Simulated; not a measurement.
A rate constant, worked out

An elementary step of AlH2BrO, singlet (AlH₂BrO ([OH][AlH][Br]) → AlHO ([OH][Al]) + HBr; Al–Br, Al–H broken or loosened, Br–H formed or tightened). The start structure is the reactant molecule, and the electronic barrier above it is 2.996 eV by CCSD(T) at an estimated basis limit (MP2 extrapolated from triple and quadruple zeta, plus CCSD(T) − MP2 in triple zeta). Computed with an electronic-structure code (basis: def2-TZVPP and def2-QZVPP); correlated methods freeze the cores. Filled d shells of the heavier atoms are correlated. The def2 sets are not built for correlating such inner shells, so the correlated values are less sure here. Extrapolation: Hartree–Fock as exp(−7.88 √X), correlation as X^−2.97. Harmonic wavenumbers at PBE0-D4/def2-TZVP, in cm⁻¹:

Start: 177, 377, 401, 483, 600, 679, 881, 2009, 3958.

Saddle: 840i, 102, 300, 317, 351, 560, 872, 1451, 3937.

Q: Work out the transition-state-theory rate constant at 500 K from these numbers alone (harmonic vibrations; rotation, path degeneracy and anharmonicity left out), and the Wigner tunnelling factor. Use 1 cm⁻¹ = 1.2398 × 10⁻⁴ eV and k_B = 8.617 × 10⁻⁵ eV/K.

A: Zero-point energies, half the sums: start 9565/2 cm⁻¹ = 0.5930 eV; saddle, real modes only, 7890/2 cm⁻¹ = 0.4891 eV.
Barrier with zero-point energy: 2.996 + 0.4891 − 0.5930 = 2.8921 eV.
k_BT = 0.04309 eV, so the barrier is 67.12 k_BT.
Vibrational partition functions from the zero-point level, ln q = −Σ ln(1 − exp(−hν/k_BT)): start 2.431, saddle 3.206.
k = (k_BT/h) exp(ln q‡ − ln q) exp(−E0/k_BT), with log₁₀(k_BT/h in s⁻¹) = 13.02: log₁₀ k = 13.02 + (0.775 − 67.12)/2.3026 = -15.79, so k ≈ 2 × 10^(-16) s⁻¹.
Wigner factor: 1 + (hν‡/k_BT)²/24 = 1 + (2.42)²/24 = 1.24. A change of 1 kcal/mol (0.043 eV) in the barrier would change k by a factor of 2.7 at this temperature.

T1 diagnostic: at most 0.013. The restricted Hartree–Fock reference is unstable towards an unrestricted one at one or more of these structures.

Labels in which every atom is bracketed show which atoms are joined, not bond orders.

For scale, one of the runs: CCSD(T)/def2-TZVPP, 149 basis functions (an equivalent command: `dft run in.yaml --threads 2`). Time: 21 s of wall clock on 2 CPU threads; the host was shared. Peak host memory: 0.95 GiB.
